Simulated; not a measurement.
Two members of one family (Oligo(thienothiophene), dithiol), computed with an electronic-structure code in the gas phase. Binding counts from free atoms in the multiplicity of their measured ground term, without zero-point energy. The structures are stationary points that may keep the symmetry of their start.

First: Sc1cc2sc(-c3cc4sc(-c5cc6sc(S)cc6s5)cc4s3)cc2s1 (singlet, charge 0, PBE-D4/def2-SVP geometry).

```xyz
34

S    -3.329    9.288   -2.362
C    -2.688    7.681   -2.030
C    -1.955    7.302   -0.911
C    -1.707    5.903   -0.906
S    -0.851    4.811    0.146
C    -1.211    3.439   -0.913
C    -0.743    2.122   -0.559
C    -0.065    1.722    0.593
C     0.224    0.337    0.578
S     1.017   -0.768    1.665
C     0.742   -2.123    0.559
C     1.209   -3.440    0.913
C     1.950   -3.826    2.031
C     2.235   -5.214    2.019
S     3.091   -6.308    3.068
C     2.691   -7.681    2.029
S     3.333   -9.287    2.361
C     1.958   -7.301    0.910
C     1.708   -5.902    0.906
S     0.853   -4.811   -0.147
C     0.063   -1.722   -0.592
C    -0.226   -0.337   -0.577
S    -1.019    0.768   -1.664
C    -1.953    3.825   -2.029
C    -2.236    5.215   -2.018
S    -3.093    6.309   -3.067
H    -2.637    9.520   -3.519
H    -1.613    8.014   -0.151
H     0.197    2.416    1.404
H     2.276   -3.119    2.806
H     2.639   -9.522    3.515
H     1.618   -8.014    0.149
H    -0.199   -2.415   -1.403
H    -2.279    3.118   -2.803
```

| level | HOMO (eV) | LUMO (eV) | gap (eV) | binding per atom (eV) |
| --- | --- | --- | --- | --- |
| PBE-D4/def2-SVP | -4.66 | -2.86 | 1.80 | 5.39 |
| PBE-D4/def2-TZVP | -4.72 | -2.96 | 1.76 | 5.33 |
| PBE0-D4/def2-SVP | -5.48 | -2.39 | 3.08 | 5.22 |
| PBE0-D4/def2-TZVP | -5.46 | -2.43 | 3.03 | 5.17 |

Second: Sc1cc2sc(-c3cc4sc(-c5cc6sc(-c7cc8sc(S)cc8s7)cc6s5)cc4s3)cc2s1 (singlet, charge 0, PBE-D4/def2-SVP geometry).

```xyz
44

S    -3.3737  -12.7330    0.4688
C    -2.9433  -11.0319    0.3181
C    -3.6940   -9.9519    0.7642
C    -2.9916   -8.7292    0.5944
S    -3.3457   -7.0544    0.9103
C    -1.7928   -6.5520    0.2291
C    -1.4321   -5.1550    0.1892
C    -0.1584   -4.6070    0.0190
C    -0.1945   -3.1937    0.0196
S     0.9981   -1.9336   -0.1329
C    -0.2400   -0.6796    0.0427
C     0.1428    0.7071   -0.0042
C     1.4184    1.2489   -0.1827
C     1.3942    2.6621   -0.1704
S     2.5935    3.9146   -0.3319
C     1.3628    5.1749   -0.1588
C     1.7527    6.5615   -0.2104
C     3.0091    7.0978   -0.5010
C     2.9962    8.5141   -0.4631
S     4.1769    9.7675   -0.7219
C     2.9875   11.0195   -0.3471
S     3.3915   12.7269   -0.4903
C     1.7327   10.4912   -0.0675
C     1.7420    9.0734   -0.1382
S     0.5590    7.8220    0.1247
C     0.0875    4.6353    0.0217
C     0.1110    3.2206    0.0149
S    -1.0876    1.9680    0.1783
C    -1.5136   -1.2285    0.2139
C    -1.4820   -2.6428    0.1989
S    -2.6729   -3.9038    0.3445
C    -1.0376   -7.6407   -0.2070
C    -1.7135   -8.8675    0.0117
S    -1.3593  -10.5449   -0.2958
H    -3.4868  -13.0098   -0.8662
H    -4.7037  -10.0640    1.1803
H     0.7482   -5.2188   -0.0738
H     2.3163    0.6311   -0.3161
H     3.8826    6.4784   -0.7426
H     4.2310   12.8054    0.5861
H     0.8691   11.1193    0.1855
H    -0.8112    5.2544    0.1426
H    -2.4160   -0.6162    0.3424
H    -0.0525   -7.5357   -0.6793
```

Q: What does the change do? Estimate second minus first.

A: 
| level | Δ HOMO (eV) | Δ LUMO (eV) | Δ gap (eV) | Δ binding per atom (eV) |
| --- | --- | --- | --- | --- |
| PBE-D4/def2-SVP | 0.09 | -0.10 | -0.19 | 0.09 |
| PBE-D4/def2-TZVP | 0.10 | -0.09 | -0.19 | 0.08 |
| PBE0-D4/def2-SVP | 0.12 | -0.13 | -0.25 | 0.08 |
| PBE0-D4/def2-TZVP | 0.13 | -0.12 | -0.25 | 0.08 |

Wall-clock times with 34 to 44 atoms in the input: PBE-D4/def2-SVP single point (5 runs), 9 to 19 s each; PBE-D4/def2-TZVP single point (5 runs), 9.5 to 20 s each; PBE0-D4/def2-SVP single point (5 runs), 10 to 20 s each; PBE0-D4/def2-TZVP single point (5 runs), 13 to 33 s each; PBE-D4/def2-SVP relaxation (2 runs), 49 to 83 s each. They ran on one NVIDIA H100 GPU, with 2 threads of AMD EPYC 7R13. Launch command: `dft run in.yaml --threads 2 --pin off --events-out ev --progress --plain --max-ram 32768MiB --backend cuda --devices 0, --max-vram 18GiB`. Each time covers all that its run computed. The hosts and some GPUs were shared, so the times are rough. The program was a development build.
